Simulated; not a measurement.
F2+, configuration 1s1 2s2 2p3 3p1 (not the ground configuration).

All-electron calculation, non-relativistic Kohn-Sham, SCAN, spin-unpolarised, spherical densities, point nucleus; meta-GGA in the generalised Kohn-Sham scheme. Program: a radial shooting solver on a logarithmic mesh with Libxc functionals.

Energy parts (Ry):
part                      energy
total                 -140.14481
kinetic                139.74749
electron-nucleus      -322.77352
Hartree                 55.73508
exchange-correlation   -12.85387

Orbitals (lengths in bohr, moments of r in powers of bohr; <r^-3> diverges for s and p1/2):
orbital  occ.  eigenvalue (Ry)  <r^-3>     <r>    <r^2>     <r^4>
1s          1        -59.19912       -  0.1706  0.03910  0.003953
2s          2         -6.57448       -  0.8304   0.8179     1.198
2p          3         -5.18601   15.14  0.7663   0.7301     1.129
3p          1         -1.17515   1.472   2.889    9.539     141.2

The highest occupied level is 3p at -15.989 eV. The electron density at the nucleus is 260.1 e/bohr^3. Summed over all electrons, <r^2> = 13.40 bohr^2, which gives a Langevin (diamagnetic) susceptibility term of -10.6 x 10^-6 cm^3/mol. The density falls to 0.001 e/bohr^3 at r = 3.91 bohr.

Empty levels of this run are not shown, since the potential may be unsettled where no density lies.

Timing: the calculation behind this needed 0.06 s (wall time) on one thread (processor not recorded).
